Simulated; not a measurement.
Md XIV, configuration [Hg] 5f6 6p2 (the NIST ground configuration).

Method: Dirac Kohn-Sham, PBE, spin-unpolarised, spherical densities, finite nucleus; open shells fill j = l - 1/2 first; Fermi nuclear charge, rms radius 5.89 fm (estimated from 0.836 A^(1/3) + 0.57 fm); computed with a radial shooting solver on a logarithmic mesh with Libxc functionals.

Energy parts (eV):
total: -973162.52
kinetic: 1262128.67
electron-nucleus: -2556272.64
Hartree: 336277.49
exchange-correlation: -15296.03

Orbitals (lengths in bohr, moments of r in powers of bohr; <r^-3> diverges for s and p1/2):
orbital  occ.  eigenvalue (eV)  <r^-3>      <r^2>      <r>       <r^4>  small-component weight
1s1/2       2        -146009.3       -  0.0001990  0.01181   1.174e-07                1.59e-01
2s1/2       2        -28486.48       -   0.002882  0.04866  0.00001511                3.82e-02
2p1/2       2        -27613.08       -   0.001934  0.03877   8.325e-06                3.85e-02
2p3/2       4        -21455.16   49880   0.003089  0.05031  0.00001881                3.11e-02
3s1/2       2        -7579.628       -    0.01874   0.1274   0.0005365                1.33e-02
3p1/2       2        -7169.316       -    0.01663   0.1188   0.0004450                1.33e-02
3p3/2       4        -5716.106   12900    0.02264   0.1394   0.0008028                1.11e-02
3d3/2       4        -5070.363    2318    0.01678   0.1196   0.0004955                1.10e-02
3d5/2       6        -4793.385    1678    0.01835   0.1255   0.0005822                1.05e-02
4s1/2       2        -2208.708       -    0.08521   0.2744     0.01039                5.01e-03
4p1/2       2        -2016.293       -    0.08384   0.2711     0.01029                4.91e-03
4p3/2       4        -1619.430    3591     0.1092   0.3101     0.01730                4.08e-03
4d3/2       4        -1315.915   618.2     0.1060   0.3034     0.01717                3.86e-03
4d5/2       6        -1245.808   434.1     0.1137   0.3145     0.01965                3.67e-03
4f5/2       6        -846.2217   113.3     0.1020   0.2964     0.01793                3.32e-03
4f7/2       8        -826.5897   104.6     0.1055   0.3017     0.01911                3.25e-03
5s1/2       2        -692.2793       -     0.3426   0.5536      0.1630                1.77e-03
5p1/2       2        -611.5944       -     0.3624   0.5681      0.1849                1.67e-03
5p3/2       4        -505.6694   959.8     0.4665   0.6452      0.3055                1.37e-03
5d3/2       4        -386.0289   146.3     0.5431   0.6933      0.4284                1.17e-03
5d5/2       6        -369.7173   101.6     0.5802   0.7168      0.4881                1.10e-03
5f5/2       6        -231.3286   19.12     0.8237   0.8474       1.058                7.72e-04
5f7/2       0        -228.1043   17.56     0.8482   0.8602       1.120                7.52e-04
6s1/2       2        -272.3036       -      1.316    1.090       2.344                5.83e-04
6p1/2       2        -242.5361       -      1.470    1.151       2.944                5.28e-04
6p3/2       0        -214.8003   256.6      1.831    1.286       4.533                4.43e-04

The highest occupied level is 5f5/2 at -231.33 eV. The electron density at the nucleus is 1.328e+07 e/bohr^3. For comparison, the ionisation energy in NIST's Atomic Spectra Database is 260 eV (theoretical). In exact Kohn-Sham theory the highest level is minus the ionisation energy, but local and semilocal functionals leave it too shallow, through self-interaction and a potential that decays too fast; potentials with the right tail come closer.

Beside tabulated values, note that spin-unpolarised runs miss the spin-polarisation part of the exchange energy of open shells.

Run time: the calculation behind this took 0.17 s on one thread (processor not recorded).
